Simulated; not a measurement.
Problem. All-electron atom: Cm2+ in [Rn] 5f6 7p2 (not the ground configuration). All-electron calculation, Dirac Kohn-Sham, BLYP, spin-unpolarised, spherical densities, finite nucleus; open shells fill j = l - 1/2 first; Fermi nuclear charge, rms radius 5.8153 fm. Program: a radial shooting solver on a logarithmic mesh with Libxc functionals. Some entries of the table are withheld. Estimate them.

orbital,occ.,eigenvalue (hartree),<r^2> (bohr^2),<r> (bohr)
1s1/2,2,-4718.436,0.0002319,0.01281
2s1/2,2,-896.6228,0.003390,0.05290
2p1/2,2,-867.0516,0.002309,0.04254
2p3/2,4,-692.8576,0.003469,0.05333
3s1/2,2,-230.1750,0.02196,0.1380
3p1/2,2,-216.4326,0.01961,0.1292
3p3/2,4,-175.8508,0.02568,0.1486
3d3/2,4,-153.9766,0.01916,0.1278
3d5/2,6,-145.9459,0.02076,0.1334
4s1/2,2,-60.82739,0.1009,0.2987
4p1/2,2,-54.50134,0.09998,(1)
4p3/2,4,-43.69272,0.1265,(2)
4d3/2,4,-33.60740,0.1245,0.3287
4d5/2,6,-31.64882,0.1327,0.3397
4f5/2,6,-18.36912,0.1232,0.3250
4f7/2,8,-17.84027,0.1271,0.3303
5s1/2,2,-14.53052,0.4214,0.6139
5p1/2,2,-11.98293,0.4526,0.6348
5p3/2,4,-9.28478,0.5725,0.7142
5d3/2,4,-5.53257,0.7046,(3)
5d5/2,6,-5.12821,0.7542,(4)
6s1/2,2,-2.85801,1.973,1.330
6p1/2,2,-2.08328,2.409,1.466
6p3/2,4,-1.61281,3.192,1.688
5f5/2,6,-1.10186,1.591,1.152
5f7/2,0,-1.04669,1.673,1.180
7p1/2,2,-0.52972,14.51,3.610
7p3/2,0,-0.45712,18.29,4.057

Solution. 
(1) 4p1/2 <r> (bohr): 0.2961
(2) 4p3/2 <r> (bohr): 0.3337
(3) 5d3/2 <r> (bohr): 0.7879
(4) 5d5/2 <r> (bohr): 0.8152

Timing: the calculation behind this took 0.21 s on one thread (processor not recorded).
